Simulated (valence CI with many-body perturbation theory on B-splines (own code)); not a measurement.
# Energy levels of Ts⁸⁶⁺

Calculated by configuration interaction combined with many-body perturbation theory (CI+MBPT): three valence electrons over a frozen Dirac-Fock core [Ar] 3d10, radial functions for each j: 11 s, 11 p, 10 d, 8 f, 5 g, 2 h, with the one-electron correlation potential Σ1, the two-electron term Σ2, the three-electron term Σ3, Breit, model QED; selected CI, second order for the rest, scaled by the run's own slope (own B-spline code, finite nucleus).

The last digits are not significant, and no measured levels were compared; by estimate large intervals hold to a few tenths of a per cent, small ones and those within an open d or f shell to about a per cent. The list stops below the first excitations out of the core. The start configuration was taken from a lighter ion of the sequence.

Levels 1 to 45 of 63, with energies above the lowest level, (4s^2 4p1/2) J=1/2. "Leading %" is the weight of the configuration and term that name the level; weights of strongly mixed levels are sums over their largest components and can fall short. In the jj column 3d3/2^4 stands for four electrons in 3d with j = 3/2. Lifetimes count E1, E2, E3, M1 and M2 decay at the calculated energies, and are blank where another channel may lead or the interval is too uncertain; long ones can be off by a factor of two.

| No. | Configuration | Term | J | E (× 10³ cm⁻¹) | Leading % | Lifetime | Second component | Leading jj |
| --- | --- | --- | --- | --- | --- | --- | --- | --- |
| 1 | 4s2.4p | 2P° | 1/2 | 0.00 | 100 |  |  | 4s^2 4p1/2 (100 %) |
| 2 | 4s.4p2 | 4P | 1/2 | 1784.6 | 46 | 8.18 ps | 33 % 4s.4p2 2S | 4s 4p1/2^2 (100 %) |
| 3 | 4s2.4p | 2P° | 3/2 | 10172 | 100 | 38.0 ps |  | 4s^2 4p3/2 (100 %) |
| 4 | 4s.4p2 | 4P | 3/2 | 11725 | 86 | 1.14 ps | 11 % 4s.4p2 2D | 4s 4p1/2 4p3/2 (100 %) |
| 5 | 4s.4p2 | 2D | 5/2 | 11865 | 65 | 17.7 ps | 34 % 4s.4p2 4P | 4s 4p1/2 4p3/2 (100 %) |
| 6 | 4s.4p2 | 2D | 3/2 | 12028 | 54 | 27.3 fs | 39 % 4s.4p2 2P | 4s 4p1/2 4p3/2 (96 %) |
| 7 | 4s.4p2 | 2P | 1/2 | 12053 | 67 | 16.6 fs | 32 % 4s.4p2 4P | 4s 4p1/2 4p3/2 (100 %) |
| 8 | 4s2.4d | 2D | 3/2 | 12826 | 95 | 13.6 fs |  | 4s^2 4d3/2 (95 %) |
| 9 | 4p3 | 2P° | 3/2 | 13810 | 47 | 39.7 fs | 26 % 4p3 2D° | 4p1/2^2 4p3/2 (95 %) |
| 10 | 4s.4p.4d | 4F° | 3/2 | 14245 | 74 | 411 fs | 19 % 4s.4p.4d 2D° | 4s 4p1/2 4d3/2 (98 %) |
| 11 | 4s.4p.4d | 2F° | 5/2 | 14386 | 38 | 6.23 ps | 37 % 4s.4p.4d 4F° | 4s 4p1/2 4d3/2 (100 %) |
| 12 | 4s2.4d | 2D | 5/2 | 14530 | 99 | 329 fs |  | 4s^2 4d5/2 (99 %) |
| 13 | 4s.4p.4d | 4D° | 1/2 | 14584 | 52 | 14.6 fs | 42 % 4s.4p.4d 2P° | 4s 4p1/2 4d3/2 (100 %) |
| 14 | 4s.4p.4d | 2P° | 3/2 | 14626 | 33 | 11.8 fs | 26 % 4s.4p.4d 4D° | 4s 4p1/2 4d3/2 (97 %) |
| 15 | 4s.4p.4d | 4P° | 5/2 | 16096 | 38 | 339 fs | 32 % 4s.4p.4d 4D° | 4s 4p1/2 4d5/2 (100 %) |
| 16 | 4s.4p.4d | 2F° | 7/2 | 16213 | 42 | 378 fs | 35 % 4s.4p.4d 4F° | 4s 4p1/2 4d5/2 (99 %) |
| 17 | 4p2.4d | 2D | 3/2 | 16286 | 44 | 2.12 ps | 32 % 4p2.4d 4F | 4p1/2^2 4d3/2 (99 %) |
| 18 | 4s.4p.4d | 2F° | 5/2 | 16298 | 49 | 344 fs | 25 % 4s.4p.4d 2D° | 4s 4p1/2 4d5/2 (99 %) |
| 19 | 4s.4p.4d | 2P° | 3/2 | 16318 | 40 | 228 fs | 30 % 4s.4p.4d 2D° | 4s 4p1/2 4d5/2 (99 %) |
| 20 | 4s2.4f | 2F° | 5/2 | 17148 | 99 | 518 fs |  | 4s^2 4f5/2 (99 %) |
| 21 | 4s2.4f | 2F° | 7/2 | 17716 | 99 | 1.10 ps |  | 4s^2 4f7/2 (99 %) |
| 22 | 4p2.4d | 2D | 5/2 | 18120 | 37 | 347 fs | 18 % 4p2.4d 4D | 4p1/2^2 4d5/2 (98 %) |
| 23 | 4s.4p.4f | 4G | 5/2 | 18687 | 67 | 470 fs | 11 % 4s.4p.4f 2F | 4s 4p1/2 4f5/2 (100 %) |
| 24 | 4s.4p.4f | 2G | 7/2 | 18811 | 37 | 508 fs | 36 % 4s.4p.4f 4G | 4s 4p1/2 4f5/2 (99 %) |
| 25 | 4s.4p.4f | 2D | 5/2 | 18886 | 31 | 493 fs | 25 % 4s.4p.4f 2F | 4s 4p1/2 4f5/2 (99 %) |
| 26 | 4s.4p.4f | 4F | 3/2 | 18891 | 46 | 415 fs | 42 % 4s.4p.4f 2D | 4s 4p1/2 4f5/2 (100 %) |
| 27 | 4s.4p.4f | 4D | 7/2 | 19288 | 39 | 1.20 ps | 28 % 4s.4p.4f 4F | 4s 4p1/2 4f7/2 (100 %) |
| 28 | 4s.4p.4f | 2G | 9/2 | 19412 | 42 | 1.30 ps | 32 % 4s.4p.4f 4G | 4s 4p1/2 4f7/2 (100 %) |
| 29 | 4s.4p.4f | 2G | 7/2 | 19450 | 43 | 1.12 ps | 28 % 4s.4p.4f 2F | 4s 4p1/2 4f7/2 (100 %) |
| 30 | 4s.4p.4f | 2D | 5/2 | 19474 | 42 | 897 fs | 29 % 4s.4p.4f 2F | 4s 4p1/2 4f7/2 (98 %) |
| 31 | 4p2.4f | 2F° | 5/2 | 20704 | 42 | 417 fs | 29 % 4p2.4f 4G° | 4p1/2^2 4f5/2 (100 %) |
| 32 | 4p2.4f | 2F° | 7/2 | 21309 | 38 | 945 fs | 17 % 4p2.4f 4F° | 4p1/2^2 4f7/2 (100 %) |
| 33 | 4s.4p2 | 4P | 5/2 | 21969 | 65 | 67.4 fs | 34 % 4s.4p2 2D | 4s 4p3/2^2 (100 %) |
| 34 | 4s.4p2 | 2S | 1/2 | 22219 | 67 | 23.2 fs | 21 % 4s.4p2 4P | 4s 4p3/2^2 (100 %) |
| 35 | 4s.4p2 | 2P | 3/2 | 22257 | 57 | 11.2 fs | 32 % 4s.4p2 2D | 4s 4p3/2^2 (100 %) |
| 36 | 4p3 | 4S° | 3/2 | 23898 | 55 | 12.3 fs | 44 % 4p3 2D° | 4p1/2 4p3/2^2 (98 %) |
| 37 | 4p3 | 2D° | 5/2 | 23920 | 93 | 17.3 fs |  | 4p1/2 4p3/2^2 (93 %) |
| 38 | 4p3 | 2P° | 1/2 | 24046 | 95 | 15.0 fs |  | 4p1/2 4p3/2^2 (95 %) |
| 39 | 4s.4p.4d | 4D° | 3/2 | 24554 | 45 | 17.7 fs | 33 % 4s.4p.4d 4P° | 4s 4p3/2 4d3/2 (100 %) |
| 40 | 4s.4p.4d | 4P° | 1/2 | 24560 | 82 | 20.0 fs | 16 % 4s.4p.4d 4D° | 4s 4p3/2 4d3/2 (100 %) |
| 41 | 4s.4p.4d | 4D° | 5/2 | 24565 | 41 | 15.2 fs | 25 % 4s.4p.4d 4F° | 4s 4p3/2 4d3/2 (96 %) |
| 42 | 4s.4p.4d | 2F° | 7/2 | 24627 | 47 | 19.8 fs | 42 % 4s.4p.4d 4F° | 4s 4p3/2 4d3/2 (99 %) |
| 43 | 4s.4p.4d | 2D° | 3/2 | 24807 | 58 | 9.03 fs | 17 % 4s.4p.4d 4P° | 4s 4p3/2 4d3/2 (98 %) |
| 44 | 4s.4p.4d | 2F° | 5/2 | 24853 | 64 | 8.06 fs | 16 % 4s.4p.4d 2D° | 4s 4p3/2 4d3/2 (97 %) |
| 45 | 4s.4p.4d | 2P° | 1/2 | 24883 | 70 | 7.91 fs | 23 % 4s.4p.4d 4D° | 4s 4p3/2 4d3/2 (96 %) |

The ionisation energy to 4s2 1S_0 of the next ion comes out as 8895.3 eV. All 63 levels together are meant to be complete up to 27899 × 10³ cm⁻¹.

The run behind this took 67 s of wall time on one thread of Arm Neoverse V1. The host was shared with other jobs, which can slow a run.
